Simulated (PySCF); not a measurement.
Field gradients from PBE0/pcSseg-1 densities (PySCF, non-relativistic) at GFN2-xTB geometries, isolated species, one conformer each; χzz is the principal value of largest magnitude, with Q(14N) = 0.02044 b, Q(17O) = −0.0256 b. GFN2-xTB bond lengths can be off by several hundredths of an ångström, more for odd bonds, and the gradients follow them. With a basis this small, the couplings can be 20 % off.

Q: These 14N couplings (χzz in MHz, η) are listed in rising order: (-6.232, 0.64); (-5.506, 0.31); (-5.264, 0.30); (-5.002, 0.19); (-4.599, 0.03); (-1.991, 0.24). Assign them to: N2 (hydrazine nitrogen) in `[NH2:1][NH:2][SiH3:3]`; the nitrile nitrogen of `N#CCC[P@H+]1C(F)=C1[SiH3]`; N5 (pyridine-type nitrogen) in `[N:1]#[C:2][c:3]1[nH:4][n:5][cH:6][p:7]1`; N8 (three-coordinate ring nitrogen) in `[F:1][C:2]([F:3])([F:4])[CH2:5][c:6]1[cH:7][nH+:8][cH:9][nH:10]1`; N3 (pyridine-type nitrogen) in `[CH3:1][c:2]1[n:3][c:4]([Cl:5])[n:6][n:7][c:8]1[C:9]#[N:10]`; N1 (nitrile nitrogen) in `[N:1]#[C:2][C:3]1=[N:4][SiH2:5][C:6](=[O:7])[CH2:8]1`.

A: -6.232 MHz, η 0.64: N2 (hydrazine nitrogen) in `[NH2:1][NH:2][SiH3:3]`; -5.506 MHz, η 0.31: N5 (pyridine-type nitrogen) in `[N:1]#[C:2][c:3]1[nH:4][n:5][cH:6][p:7]1`; -5.264 MHz, η 0.30: N3 (pyridine-type nitrogen) in `[CH3:1][c:2]1[n:3][c:4]([Cl:5])[n:6][n:7][c:8]1[C:9]#[N:10]`; -5.002 MHz, η 0.19: N1 (nitrile nitrogen) in `[N:1]#[C:2][C:3]1=[N:4][SiH2:5][C:6](=[O:7])[CH2:8]1`; -4.599 MHz, η 0.03: the nitrile nitrogen of `N#CCC[P@H+]1C(F)=C1[SiH3]`; -1.991 MHz, η 0.24: N8 (three-coordinate ring nitrogen) in `[F:1][C:2]([F:3])([F:4])[CH2:5][c:6]1[cH:7][nH+:8][cH:9][nH:10]1`.

Q: These 17O couplings (χzz in MHz, η) are listed in rising order: (-11.45, 0.36); (-9.325, 0.25); (7.117, 0.39); (12.67, 0.61). Assign them to: the carbonyl oxygen of `N#CC1=N[SiH2]C(=O)C1`; the enolate oxygen of `C=C/C(C#N)=C(/[O-])F`; the ring oxygen of `Clc1cccc2cnoc12`; the furan-type oxygen of `Clc1cc2ccoc2cn1`.

A: -11.45 MHz, η 0.36: the ring oxygen of `Clc1cccc2cnoc12`; -9.325 MHz, η 0.25: the furan-type oxygen of `Clc1cc2ccoc2cn1`; 7.117 MHz, η 0.39: the enolate oxygen of `C=C/C(C#N)=C(/[O-])F`; 12.67 MHz, η 0.61: the carbonyl oxygen of `N#CC1=N[SiH2]C(=O)C1`.

All sites together:

| nucleus | site | Vzz (au) | η | χzz (MHz) |
| --- | --- | --- | --- | --- |
| 14N | N2 (hydrazine nitrogen) in [NH2:1][NH:2][SiH3:3] | -1.298 | 0.64 | -6.232 |
| 14N | the nitrile nitrogen of N#CCC[P@H+]1C(F)=C1[SiH3] | -0.958 | 0.03 | -4.599 |
| 14N | N5 (pyridine-type nitrogen) in [N:1]#[C:2][c:3]1[nH:4][n:5][cH:6][p:7]1 | -1.146 | 0.31 | -5.506 |
| 14N | N8 (three-coordinate ring nitrogen) in [F:1][C:2]([F:3])([F:4])[CH2:5][c:6]1[cH:7][nH+:8][cH:9][nH:10]1 | -0.415 | 0.24 | -1.991 |
| 14N | N3 (pyridine-type nitrogen) in [CH3:1][c:2]1[n:3][c:4]([Cl:5])[n:6][n:7][c:8]1[C:9]#[N:10] | -1.096 | 0.30 | -5.264 |
| 14N | N1 (nitrile nitrogen) in [N:1]#[C:2][C:3]1=[N:4][SiH2:5][C:6](=[O:7])[CH2:8]1 | -1.042 | 0.19 | -5.002 |
| 17O | the carbonyl oxygen of N#CC1=N[SiH2]C(=O)C1 | -2.107 | 0.61 | 12.67 |
| 17O | the enolate oxygen of C=C/C(C#N)=C(/[O-])F | -1.183 | 0.39 | 7.117 |
| 17O | the ring oxygen of Clc1cccc2cnoc12 | 1.903 | 0.36 | -11.45 |
| 17O | the furan-type oxygen of Clc1cc2ccoc2cn1 | 1.550 | 0.25 | -9.325 |

Cost: 9 timed runs behind this (PBE0/pcSseg-1 NMR shielding; inputs of 9 to 17 atoms) took 8 to 66 s of wall time each (median 25 s), on one thread of various Arm Neoverse and Intel Xeon processors (where recorded). Some hosts were shared, so the times are rough.
